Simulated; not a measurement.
Species: Se3+. Configuration: [Ar] 3d10 4s2 4p1 (the NIST ground configuration).

All-electron calculation, Dirac Kohn-Sham, OLYP, spin-unpolarised, spherical densities, point nucleus; open shells fill j = l - 1/2 first. Program: a radial shooting solver on a logarithmic mesh with Libxc functionals.

Energy parts (eV):
| part | energy |
|---|---|
| total | -66093.365 |
| kinetic | 67682.554 |
| electron-nucleus | -158468.671 |
| Hartree | 27087.822 |
| exchange-correlation | -2395.070 |

Orbitals (lengths in bohr, moments of r in powers of bohr; r(90%) holds 90 % of the orbital's charge):
orbital  occ.  eigenvalue (eV)  r(90%)
1s1/2       2        -12536.75  0.0788
2s1/2       2        -1644.918   0.303
2p1/2       2        -1479.788   0.276
2p3/2       4        -1438.027   0.281
3s1/2       2        -250.5304   0.854
3p1/2       2        -193.9684   0.889
3p3/2       4        -188.0792   0.905
3d3/2       4         -90.5610    1.03
3d5/2       6         -89.6535    1.04
4s1/2       2         -49.0056    2.40
4p1/2       1         -36.5355    2.78
4p3/2       0         -35.9497    2.82

The highest occupied level is 4p1/2 at -36.535 eV. The density falls to 0.001 e/bohr^3 at r = 3.28 bohr.

Timing: the run behind this took 0.09 s on one thread (processor not recorded).
